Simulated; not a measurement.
Neutral nobelium, configuration [Rn] 5f14 7s2 (the NIST ground configuration). Calculated with a radial shooting solver on a logarithmic mesh with Libxc functionals: Dirac Kohn-Sham, PBEsol, spin-unpolarised, spherical densities, point nucleus.

Unscreened Slater integrals over Kohn-Sham orbitals (cm^-1). Large and small components are both included. Empty in this configuration: 7p1/2.

integral,value
"F0(7s1/2,7s1/2)",53104
"F0(7s1/2,5f7/2)",68176
"G3(7s1/2,5f7/2)",3304.6
"F0(7s1/2,5f5/2)",68384
"G3(7s1/2,5f5/2)",2954.2
"F0(7s1/2,6p3/2)",65966
"G1(7s1/2,6p3/2)",8303.9
"F0(7s1/2,7p1/2)",43305
"G1(7s1/2,7p1/2)",25803
"F0(5f7/2,5f7/2)",186170
"F2(5f7/2,5f7/2)",90480
"F4(5f7/2,5f7/2)",58662
"F6(5f7/2,5f7/2)",42955
"F0(5f7/2,5f5/2)",189990
"F2(5f7/2,5f5/2)",92582
"F4(5f7/2,5f5/2)",60109
"G2(5f7/2,5f5/2)",92401
"G4(5f7/2,5f5/2)",60016
"G6(5f7/2,5f5/2)",43983
"F0(5f7/2,6p3/2)",138120
"F2(5f7/2,6p3/2)",56839
"G2(5f7/2,6p3/2)",35234
"G4(5f7/2,6p3/2)",25904
"F0(5f7/2,7p1/2)",49625
"G4(5f7/2,7p1/2)",1278.1
"F0(5f5/2,5f5/2)",194000
"F2(5f5/2,5f5/2)",94904
"F4(5f5/2,5f5/2)",61730
"F0(5f5/2,6p3/2)",139630
"F2(5f5/2,6p3/2)",56181
"G2(5f5/2,6p3/2)",33230
"G4(5f5/2,6p3/2)",24686
"F0(5f5/2,7p1/2)",49711
"G2(5f5/2,7p1/2)",1337.3
"F0(6p3/2,6p3/2)",119620
"F2(6p3/2,6p3/2)",64750
"F0(6p3/2,7p1/2)",48688
"G2(6p3/2,7p1/2)",2292.5
"F0(7p1/2,7p1/2)",37681

Timing: the run behind this took 0.2 s on one thread (processor not recorded).
